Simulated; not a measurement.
Results at the PBE0-D4/def2-TZVP geometry: HOMO–LUMO gap (B3LYP/def2-TZVPP) 5.55 eV; size of the dipole moment (ωB97M-V/def2-TZVPP) 1.70 D; HOMO energy (B3LYP/def2-TZVPP) -7.05 eV.

Each molecule was computed in one conformer, which needn't be the lowest.

(1) Which molecule gave them?
A. `COC(=O)C1CC1`
B. `ClI`
C. `CC(=O)CC(=O)CC(C)C`
D. `[Ge][Te]`

Answers

(1) C. The others give `[Ge][Te]`: 4.10, 1.55, -6.84; `ClI`: 3.90, 1.21, -7.54; `COC(=O)C1CC1`: 7.61, 2.23, -7.51.

B3LYP here is the variant with VWN-RPA as its local correlation; programs differ in this.

Wall-clock times of runs on species here: PBE0-D4/def2-TZVP relaxation (4 runs), 3.9 to 87 s each. They ran on 2 to 5 threads of AMD EPYC 7R13 or Arm Neoverse V2, plus one NVIDIA H100 GPU for 2 of the runs. Shared hosts and GPUs; development build.
